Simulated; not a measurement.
Reactions of CH4F2OSi, SMILES `OC[SiH](F)F`.

Computed with an electronic-structure code on PBE0-D4/def2-TZVP structures; ΔE is electronic, products minus reactants. CCSD(T)/CBS adds triple-zeta CCSD(T) − MP2 to the extrapolated MP2 energy (def2 sets, frozen cores). This one scheme is used for every species. DFT in def2-TZVPP. Triplets are unrestricted, without spin–orbit coupling. def2 core potentials past Kr. For Ge, In outer-core shells are correlated without core-valence functions, which leaves a few kJ/mol of doubt a bond. Scalar relativity is left out up to krypton. One conformer a species, not always the lowest.

```json
{"reaction": "`OC[SiH](F)F` + H–F → `FC[SiH](F)F` + H₂O", "B2PLYP (kJ/mol)": "-2", "CCSD(T)/CBS(def2) (kJ/mol)": "3"}
{"reaction": "`OC[SiH](F)F` → `[CH2]` (triplet) + `O[SiH](F)F`", "B2PLYP (kJ/mol)": "233", "CCSD(T)/CBS(def2) (kJ/mol)": "240"}
{"reaction": "`OC[SiH](F)F` + `[OH][GeH3]` → `F[SiH](F)[O][GeH3]` + CH₃OH", "B2PLYP (kJ/mol)": "-160", "CCSD(T)/CBS(def2) (kJ/mol)": "-159"}
{"reaction": "`OC[SiH](F)F` + `C#CS` → `C#CSCO` + `F[SiH2]F`", "B2PLYP (kJ/mol)": "10", "CCSD(T)/CBS(def2) (kJ/mol)": "11"}
{"reaction": "`OC[SiH](F)F` + CH₄ → `C[SiH](F)CO` + H–F", "B2PLYP (kJ/mol)": "158", "CCSD(T)/CBS(def2) (kJ/mol)": "148"}
{"reaction": "`OC[SiH](F)F` + NH₃ → `N[SiH](F)CO` + H–F", "B2PLYP (kJ/mol)": "82", "CCSD(T)/CBS(def2) (kJ/mol)": "75"}
{"reaction": "`OC[SiH](F)F` + `[SiH3]S` → `F[SiH](F)S[SiH3]` + CH₃OH", "B2PLYP (kJ/mol)": "-80", "CCSD(T)/CBS(def2) (kJ/mol)": "-83"}
{"reaction": "`OC[SiH](F)F` + `[F][InH][SiH3]` → `O[CH2][In]([F])[SiH3]` + `F[SiH2]F`", "B2PLYP (kJ/mol)": "18", "CCSD(T)/CBS(def2) (kJ/mol)": "19"}
{"reaction": "`OC[SiH](F)F` + H₂ → `OC[SiH2]F` + H–F", "B2PLYP (kJ/mol)": "135", "CCSD(T)/CBS(def2) (kJ/mol)": "132"}
{"reaction": "`OC[SiH](F)F` → `C[Si](O)(F)F`", "B2PLYP (kJ/mol)": "-249", "CCSD(T)/CBS(def2) (kJ/mol)": "-252"}
```

Largest T1 diagnostic: 0.016, for `[F][InH][SiH3]`.

Wall-clock times of runs on species here (2 to 12 atoms): PBE0-D4/def2-TZVPP single point (23 runs), 0.05 to 5.5 s each; PBE0-D4/def2-TZVP relaxation (23 runs), 0.15 to 98 s each; CCSD(T)/def2-TZVPP single point (23 runs), 0.1 s to 6.3 min each; PBE0-D4/def2-TZVP vibrational analysis (19 runs), 0.15 s to 3.6 min each. They ran on 2 to 4 threads of various AMD EPYC, Arm Neoverse and Intel Xeon processors (where recorded). Some hosts were shared, and the program was a development build.
